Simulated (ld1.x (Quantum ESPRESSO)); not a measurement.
Building the TM potential for mendelevium (Md) (PBEsol, fully relativistic).

ld1.x (Quantum ESPRESSO) 7.5 was run on this input:

```
&input
   title='Md', zed=101., rel=2, dft='PBESOL', iswitch=3,
   config='[Rn] 5f13 6d0 7s1.75 7p0.25', rel_dist='average',
   nld=7, rlderiv=3.25, eminld=-7.0, emaxld=5.0, deld=0.02
 /
 &inputp
   pseudotype=2, tm=.true., lloc=-1, rcloc=1.70,
   nlcc=.false.,
   file_pseudopw='Md.UPF', file_wfcaegen='ae.wfc', file_wfcncgen='nc.wfc', file_beta='beta', file_chi='chi'
 /
4
6S  1  0   2.00   0.00  1.50  1.50  0.0
6P  2  1   6.00   0.00  2.15  2.15  0.0
6D  3  2   0.00   0.00  3.00  3.00  0.0
5F  4  3  13.00   0.00  1.10  1.10  0.0
 &test
   configts(1)='5f13 6s2 6p6 6d0 7s1.75 7p0.25'
 /
```

Command:

```bash
ld1.x < Md.in > Md.out
```

The program printed (shortened: banner, matrices, multipoles, cross overlaps and the repeated all-electron block are left out):

```
Program LD1 v.7.5
 classical turning point too close to mesh           7           1           1
 classical turning point too close to mesh           7           1          -2
 state nlj           5           3   3.5000000000000000       not converged
 state nlj           6           1  0.50000000000000000       not converged
 state nlj           6           1   1.5000000000000000       not converged
 state nlj           5           3   2.5000000000000000       not converged
 state nlj           5           3   3.5000000000000000       not converged
 state nlj           6           2   1.5000000000000000       not converged
 state nlj           6           2   2.5000000000000000       not converged
 state nlj           7           0  0.50000000000000000       not converged
 state nlj           7           1  0.50000000000000000       not converged
 state nlj           7           1   1.5000000000000000       not converged
     --------------------------- All-electron run ----------------------------

     Md
     dirac relativistic calculation

     atomic number is101.00
     dft =PBESOL   lsd =0 sic =0 latt =0  beta=0.20 tr2=1.0E-14
     Exchange-correlation= PBESOL
                           (   1   4  10   8   0   0   0)
     mesh =1299 r(mesh) = 100.47204 a.u. xmin = -7.00 dx = 0.01250
     1 Ry =  13.60569312 eV, c = 137.03599908

     n l j   nl                  e(Ry)          e(Ha)          e(eV)
     Spin orbit split results
     1 0 0.5 1S 1( 2.00)    -10745.2907     -5372.6454   -146197.1279
     2 0 0.5 2S 1( 2.00)     -2081.6032     -1040.8016    -28321.6547
     2 1 0.5 2P 1( 2.00)     -2011.7095     -1005.8548    -27370.7025
     2 1 1.5 2P 1( 4.00)     -1558.4435      -779.2217    -21203.7036
     3 0 0.5 3S 1( 2.00)      -540.3055      -270.1527     -7351.2305
     3 1 0.5 3P 1( 2.00)      -508.8094      -254.4047     -6922.7049
     3 1 1.5 3P 1( 4.00)      -401.8179      -200.9089     -5467.0109
     4 0 0.5 4S 1( 2.00)      -144.6525       -72.3262     -1968.0970
     4 1 0.5 4P 1( 2.00)      -130.1414       -65.0707     -1770.6644
     4 1 1.5 4P 1( 4.00)      -100.9586       -50.4793     -1373.6120
     3 2 1.5 3D 1( 4.00)      -354.3860      -177.1930     -4821.6674
     3 2 2.5 3D 1( 6.00)      -334.0355      -167.0177     -4544.7839
     5 0 0.5 5S 1( 2.00)       -33.3113       -16.6556      -453.2232
     5 1 0.5 5P 1( 2.00)       -27.3111       -13.6556      -371.5868
     5 1 1.5 5P 1( 4.00)       -19.6717        -9.8359      -267.6474
     4 2 1.5 4D 1( 4.00)       -78.6674       -39.3337     -1070.3239
     4 2 2.5 4D 1( 6.00)       -73.5295       -36.7647     -1000.4194
     6 0 0.5 6S 1( 2.00)        -4.5737        -2.2868       -62.2279
     5 2 1.5 5D 1( 4.00)       -11.0526        -5.5263      -150.3787
     5 2 2.5 5D 1( 6.00)        -9.9306        -4.9653      -135.1129
     4 3 2.5 4F 1( 6.00)       -44.1426       -22.0713      -600.5912
     4 3 3.5 4F 1( 8.00)       -42.7067       -21.3534      -581.0546
     6 1 0.5 6P 1( 2.00)        -2.7979        -1.3990       -38.0679
     6 1 1.5 6P 1( 4.00)        -1.6523        -0.8262       -22.4813
     5 3 2.5 5F 1( 5.57)        -0.5121        -0.2560        -6.9673
     5 3 3.5 5F 1( 7.43)        -0.3548        -0.1774        -4.8273
     6 2 1.5 6D 1( 0.00)        -0.0738        -0.0369        -1.0043
     6 2 2.5 6D 1( 0.00)        -0.0446        -0.0223        -0.6073
     7 0 0.5 7S 1( 1.75)        -0.3276        -0.1638        -4.4577
     7 1 0.5 7P 1( 0.08)        -0.1123        -0.0562        -1.5280
     7 1 1.5 7P 1( 0.17)        -0.0653        -0.0327        -0.8891
     Averaged results
     1 0     1S 1( 2.00)    -10745.2907     -5372.6454   -146197.1279
     2 0     2S 1( 2.00)     -2081.6032     -1040.8016    -28321.6547
     2 1     2P 1( 6.00)     -1709.5322      -854.7661    -23259.3699
     3 0     3S 1( 2.00)      -540.3055      -270.1527     -7351.2305
     3 1     3P 1( 6.00)      -437.4817      -218.7409     -5952.2422
     4 0     4S 1( 2.00)      -144.6525       -72.3262     -1968.0970
     4 1     4P 1( 6.00)      -110.6862       -55.3431     -1505.9628
     3 2     3D 1(10.00)      -342.1757      -171.0878     -4655.5373
     5 0     5S 1( 2.00)       -33.3113       -16.6556      -453.2232
     5 1     5P 1( 6.00)       -22.2182       -11.1091      -302.2939
     4 2     4D 1(10.00)       -75.5846       -37.7923     -1028.3812
     6 0     6S 1( 2.00)        -4.5737        -2.2868       -62.2279
     5 2     5D 1(10.00)       -10.3794        -5.1897      -141.2192
     4 3     4F 1(14.00)       -43.3221       -21.6611      -589.4274
     6 1     6P 1( 6.00)        -2.0342        -1.0171       -27.6768
     5 3     5F 1(13.00)        -0.4222        -0.2111        -5.7445
     6 2     6D 1( 0.00)        -0.0563        -0.0282        -0.7661
     7 0     7S 1( 1.75)        -0.3276        -0.1638        -4.4577
     7 1     7P 1( 0.25)        -0.0810        -0.0405        -1.1020

     final scf error:  7.5E-15 reached in  31 iterations

     Etot =  -71699.269906 Ry,  -35849.634953 Ha, -975518.263490 eV

     Ekin =   93736.584865 Ry,   46868.292432 Ha, 1275351.208066 eV
     Encl = -190679.535217 Ry,  -95339.767608 Ha,-2594327.240997 eV
     Eh   =   26372.380548 Ry,   13186.190274 Ha,  358814.516658 eV
     Exc  =   -1128.700102 Ry,    -564.350051 Ha,  -15356.747217 eV

     normalization and overlap integrals

     s(1S/1S) =  1.000000  <r> =   0.0118  <r2> =    0.0002  r(max) =   0.0067
     s(2S/2S) =  1.000000  <r> =   0.0485  <r2> =    0.0029  r(max) =   0.0417
     s(2P/2P) =  1.000000  <r> =   0.0388  <r2> =    0.0019  r(max) =   0.0297
     s(2P/2P) =  1.000000  <r> =   0.0503  <r2> =    0.0031  r(max) =   0.0392
     s(3S/3S) =  1.000000  <r> =   0.1271  <r2> =    0.0187  r(max) =   0.1191
     s(3P/3P) =  1.000000  <r> =   0.1188  <r2> =    0.0166  r(max) =   0.1091
     s(3P/3P) =  1.000000  <r> =   0.1395  <r2> =    0.0227  r(max) =   0.1284
     s(4S/4S) =  1.000000  <r> =   0.2742  <r2> =    0.0851  r(max) =   0.2618
     s(4P/4P) =  1.000000  <r> =   0.2712  <r2> =    0.0839  r(max) =   0.2586
     s(4P/4P) =  1.000000  <r> =   0.3104  <r2> =    0.1095  r(max) =   0.2967
     s(3D/3D) =  1.000000  <r> =   0.1196  <r2> =    0.0168  r(max) =   0.0988
     s(3D/3D) =  1.000000  <r> =   0.1255  <r2> =    0.0184  r(max) =   0.1038
     s(5S/5S) =  1.000000  <r> =   0.5558  <r2> =    0.3457  r(max) =   0.5339
     s(5P/5P) =  1.000000  <r> =   0.5722  <r2> =    0.3681  r(max) =   0.5474
     s(5P/5P) =  1.000000  <r> =   0.6547  <r2> =    0.4814  r(max) =   0.6203
     s(4D/4D) =  1.000000  <r> =   0.3038  <r2> =    0.1063  r(max) =   0.2822
     s(4D/4D) =  1.000000  <r> =   0.3149  <r2> =    0.1140  r(max) =   0.2930
     s(6S/6S) =  1.000000  <r> =   1.2299  <r2> =    1.6935  r(max) =   1.1161
     s(5D/5D) =  1.000000  <r> =   0.7141  <r2> =    0.5796  r(max) =   0.6521
     s(5D/5D) =  1.000000  <r> =   0.7423  <r2> =    0.6262  r(max) =   0.6770
     s(4F/4F) =  1.000000  <r> =   0.2971  <r2> =    0.1025  r(max) =   0.2429
     s(4F/4F) =  1.000000  <r> =   0.3024  <r2> =    0.1061  r(max) =   0.2490
     s(6P/6P) =  1.000000  <r> =   1.3745  <r2> =    2.1327  r(max) =   1.2182
     s(6P/6P) =  1.000000  <r> =   1.6742  <r2> =    3.1813  r(max) =   1.4332
     s(5F/5F) =  1.000000  <r> =   1.0696  <r2> =    1.4288  r(max) =   0.7964
     s(5F/5F) =  1.000000  <r> =   1.1189  <r2> =    1.5889  r(max) =   0.8166
     s(6D/6D) =  1.000000  <r> =   3.7075  <r2> =   17.9335  r(max) =   2.2476
     s(6D/6D) =  1.000000  <r> =   4.4080  <r2> =   25.9075  r(max) =   2.5469
     s(7S/7S) =  1.000000  <r> =   3.7501  <r2> =   16.0436  r(max) =   3.1108
     s(7P/7P) =  1.000000  <r> =   5.2626  <r2> =   32.3432  r(max) =   4.1991
     s(7P/7P) =  1.000000  <r> =   6.6697  <r2> =   52.2086  r(max) =   5.1934

     ------------------------ End of All-electron run ------------------------

     --------------------- Generating NC pseudopotential ---------------------

      Generating local potential from pseudized AE potential:
      Matching radius rcloc =   1.7000

      Local pseudo, rcloc= 1.707 Estimated cut-off energy=     8.68 Ry

     Fully relativistic calculation: |psi|^2

     Wfc 6S LC norm =  0.99957859 SC norm =  0.00042140 missing  0.00000000

     Wfc 6P LC norm =  0.99966611 SC norm =  0.00033388 missing  0.00000001

     Wfc 6P LC norm =  0.99977865 SC norm =  0.00022118 missing  0.00000017

     Wfc 6D LC norm =  0.99995158 SC norm =  0.00004825 missing  0.00000017

     Wfc 6D LC norm =  0.99996526 SC norm =  0.00003123 missing  0.00000351

     Wfc 5F LC norm =  0.99944878 SC norm =  0.00055122 missing  0.00000000

     Wfc 5F LC norm =  0.99948293 SC norm =  0.00051694 missing  0.00000014

      Wfc   6S  rcut= 1.507  Using Troullier-Martins method

      Wfc   6P  rcut= 2.138  Using Troullier-Martins method

      Wfc   6P  rcut= 2.138  Using Troullier-Martins method

      Wfc   6D  rcut= 3.034  Using Troullier-Martins method

      Wfc   6D  rcut= 3.034  Using Troullier-Martins method

      Wfc   5F  rcut= 1.089  Using Troullier-Martins method

      Wfc   5F  rcut= 1.089  Using Troullier-Martins method

     ------------------- End of pseudopotential generation -------------------

 classical turning point too close to mesh           7           1           1
 classical turning point too close to mesh           7           1          -2
 state nlj           5           3   3.5000000000000000       not converged
 state nlj           6           1  0.50000000000000000       not converged
 state nlj           6           1   1.5000000000000000       not converged
 state nlj           5           3   2.5000000000000000       not converged
 state nlj           5           3   3.5000000000000000       not converged
 state nlj           6           2   1.5000000000000000       not converged
 state nlj           6           2   2.5000000000000000       not converged
 state nlj           7           0  0.50000000000000000       not converged
 state nlj           7           1  0.50000000000000000       not converged
 state nlj           7           1   1.5000000000000000       not converged
     Computing logarithmic derivative in   3.24998
     Message from routine run_pseudo:
     Warning: convergence not achieved
     Computing logarithmic derivative in   3.24998
     Computing the partial wave expansion
     R is outside the sphere for l=    0 j= 0.50
     R is outside the sphere for l=    1 j= 0.50
     R is outside the sphere for l=    1 j= 1.50
     R is outside the sphere for l=    2 j= 1.50
     R is outside the sphere for l=    2 j= 2.50
     R is outside the sphere for l=    3 j= 2.50
     R is outside the sphere for l=    3 j= 3.50

     ---------------------- Testing the pseudopotential ----------------------

     Md
     dirac relativistic calculation

     atomic number is101.00   valence charge is 23.00
     dft =PBESOL   lsd =0 sic =0 latt =0  beta=0.20 tr2=1.0E-14
     mesh =1299 r(mesh) = 100.47204 xmin = -7.00 dx = 0.01250

     n l  j  nl             e AE (Ry)       e PS (Ry)    De AE-PS (Ry)
     4 3 2.5 5F   1( 5.57)       -0.51209       -0.51182       -0.00027
     4 3 3.5 5F   1( 7.43)       -0.35480       -0.35486        0.00005
     1 0 0.5 6S   1( 2.00)       -4.57367       -4.57369        0.00002
     2 1 0.5 6P   1( 2.00)       -2.79794       -2.79794       -0.00000
     2 1 1.5 6P   1( 4.00)       -1.65234       -1.65235        0.00001
     3 2 1.5 6D   1( 0.00)       -0.07382       -0.07381       -0.00000
     3 2 2.5 6D   1( 0.00)       -0.04464       -0.04464        0.00000
     2 0 0.5 7S   1( 1.75)       -0.32764       -0.33015        0.00251
     3 1 0.5 7P   1( 0.08)       -0.11230       -0.11558        0.00327
     3 1 1.5 7P   1( 0.17)       -0.06535       -0.06657        0.00123

     eps = 5.7E-12  iter =201

     Etot =  -71699.269906 Ry,  -35849.634953 Ha, -975518.263490 eV
     Etotps =  -364.352119 Ry,    -182.176060 Ha,   -4957.263122 eV

     Ekin =     271.564109 Ry,     135.782054 Ha,    3694.817926 eV
     Encl =    -840.900559 Ry,    -420.450280 Ha,  -11441.034957 eV
     Ehrt =     347.125364 Ry,     173.562682 Ha,    4722.881178 eV
     Ecxc =     -32.893419 Ry,     -16.446709 Ha,    -447.537760 eV
     Epseu=    -109.247614 Ry,     -54.623807 Ha,   -1486.389509 eV

     ---------------------- End of pseudopotential test ----------------------
```

Generation and configuration tests took about 5.9 s on one core of a shared server CPU.
